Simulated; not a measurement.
Values are calculated unless marked as measured or tabulated.
All-electron atom: Zn4+ in [He] 2s2 2p5 3s2 3p6 3d9 (not the ground configuration).

Code: a radial shooting solver on a logarithmic mesh with Libxc functionals. Model: scalar-relativistic Kohn-Sham, PBEsol, spin-polarised, spherical densities, finite nucleus; open shells are filled with parallel spins first; Fermi nuclear charge, rms radius 3.9283 fm.

Energy parts (eV):
| part | energy |
|---|---|
| total | -47686.013 |
| kinetic | 48451.972 |
| electron-nucleus | -113113.439 |
| Hartree | 18781.034 |
| exchange-correlation | -1805.580 |

Orbitals (lengths in bohr, moments of r in powers of bohr; r(max) is where P^2 peaks):
| orbital | occ. | eigenvalue (eV) | <1/r> | <r^4> | r(max) |
|---|---|---|---|---|---|
| 1s up | 1 | -9670.128 | 30.22 | 0.00002980 | 0.03293 |
| 1s down | 1 | -9665.231 | 30.23 | 0.00002975 | 0.03292 |
| 2s up | 1 | -1269.071 | 6.665 | 0.006029 | 0.1880 |
| 2s down | 1 | -1260.947 | 6.653 | 0.006072 | 0.1881 |
| 2p up | 3 | -1123.023 | 6.544 | 0.004368 | 0.1505 |
| 2p down | 2 | -1113.554 | 6.534 | 0.004413 | 0.1507 |
| 3s up | 1 | -199.6126 | 2.156 | 0.4063 | 0.5757 |
| 3s down | 1 | -197.5779 | 2.148 | 0.4124 | 0.5773 |
| 3p up | 3 | -153.7104 | 2.024 | 0.5062 | 0.5737 |
| 3p down | 3 | -151.6391 | 2.013 | 0.5177 | 0.5761 |
| 3d up | 5 | -77.6035 | 1.752 | 1.008 | 0.5208 |
| 3d down | 4 | -75.6481 | 1.732 | 1.072 | 0.5261 |

The highest occupied level is 3d down at -75.648 eV. Summed over all electrons, <r^2> = 10.79 bohr^2, which gives a Langevin (diamagnetic) susceptibility term of -8.55 x 10^-6 cm^3/mol. Spin moment in Bohr magnetons: 2. The spin density at the nucleus is -1.500 e/bohr^3 (1s -7.668, 2s 4.702, 3s 1.465). The electron density at the nucleus is 2.537e+04 e/bohr^3 (large components only).

Timing: the run behind this took 0.2 s of wall time on one thread (processor not recorded).
